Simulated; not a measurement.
Values are calculated unless marked as measured or tabulated.
Exchange energies: the exact (Fock) value of the Kohn-Sham orbitals and density-functional approximations, as 100 (|E| - |E exact|)/|E exact|, negative where the magnitude is too small. Species: Lr2+ [Rn] 5f14 7s1; Ge3+ [Ar] 3d10 4s1; N [He] 2s2 2p3; Cd [Kr] 4d10 5s2. Code: a radial shooting solver on a logarithmic mesh with Libxc functionals. Model: non-relativistic Kohn-Sham, r2SCAN, spin-polarised, spherical densities, point nucleus; meta-GGA in the generalised Kohn-Sham scheme. Every spin shell is full or empty, so the densities are truly spherical. Functionals are evaluated on that one density, not self-consistently.

exact (hartree): Lr2+ -519.571; Ge3+ -76.6647; N -6.59146; Cd -148.830
LDA: Lr2+ -3.37; Ge3+ -5.74; N -10.59; Cd -4.91
PBE: Lr2+ -0.31; Ge3+ -0.31; N -0.71; Cd -0.40
RPBE: Lr2+ -0.21; Ge3+ -0.01; N +0.39; Cd -0.20
PW91: Lr2+ +0.06; Ge3+ +0.13; N -0.34; Cd +0.02
OPTX: Lr2+ +2.21; Ge3+ +0.91; N +0.01; Cd +1.21
WC: Lr2+ -0.54; Ge3+ -0.92; N -2.32; Cd -0.85
APBE: Lr2+ +0.21; Ge3+ +0.57; N +0.67; Cd +0.35
TPSS: Lr2+ -0.47; Ge3+ +0.07; N +0.44; Cd -0.25
SCAN: Lr2+ +0.01; Ge3+ +0.31; N +0.13; Cd +0.20
r2SCAN: Lr2+ -0.22; Ge3+ +0.07; N +0.01; Cd -0.07
MS2: Lr2+ -0.66; Ge3+ -0.29; N +0.45; Cd -0.55
MVS: Lr2+ +0.05; Ge3+ +0.11; N -0.13; Cd +0.10

Run times: 4 timed runs behind this took 0.28 to 0.78 s of wall time each, on one thread (processor not recorded).
